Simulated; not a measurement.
**Ligand exchange: C3H8S + GeH2(SiH3)2 → C3H10SSi + SiH3(GeH3)**

Species: C3H8S (2-propanethiol) `CC(C)S`, singlet; GeH2(SiH3)2, singlet; C3H10SSi `CC(C)S[SiH3]`, singlet; SiH3(GeH3), singlet. The partners trade H for SiH3: S–H and Ge–SiH3 bonds give way to S–SiH3 and Ge–H.

Shapes, held fixed at every level: PBE0-D4/def2-TZVP. Flexible molecules stand in one conformer, not always the lowest. Programs: an electronic-structure code. Electronic energies: no zero-point or thermal term.

(1) Estimate ΔE of this reaction.

## Answers

(1) The highest level, CCSD(T)/def2-TZVPP, gives ΔE = -30.7 kJ/mol; the levels span -36.7 to -27.4. The column of differences is taken from that level and isn't an error. No measured value is set beside it here. Relativity is left out for Ge. Outer-core shells of Ge are correlated, in sets that cover them unevenly.

| level | kind | ΔE (kJ/mol) | less CCSD(T)/def2-TZVPP |
| --- | --- | --- | --- |
| HF/def2-TZVPP | Hartree–Fock | -36.0 | -5.3 |
| PBE-D4/def2-TZVPP | GGA | -27.4 | +3.3 |
| r2SCAN-D4/def2-TZVPP | meta-GGA | -32.4 | -1.7 |
| PBE0-D4/def2-TZVPP | global hybrid | -29.1 | +1.6 |
| B2PLYP/def2-TZVPP | double hybrid | -32.2 | -1.5 |
| MP2/def2-TZVPP | perturbation theory | -36.7 | -6.0 |
| CCSD(T)/def2-TZVPP | coupled cluster or CI | -30.7 | 0.0 |

Time and hardware: 23 timed runs behind this (inputs of 8 to 15 atoms) took 0.8 s to 2.2 min of wall time each (median 2.8 s), on 2 to 4 threads of AMD EPYC 7R13 (where recorded), plus one NVIDIA H100 GPU for 5 of the runs. Some hosts and some GPUs were shared, so the times are rough. The program was a development build.
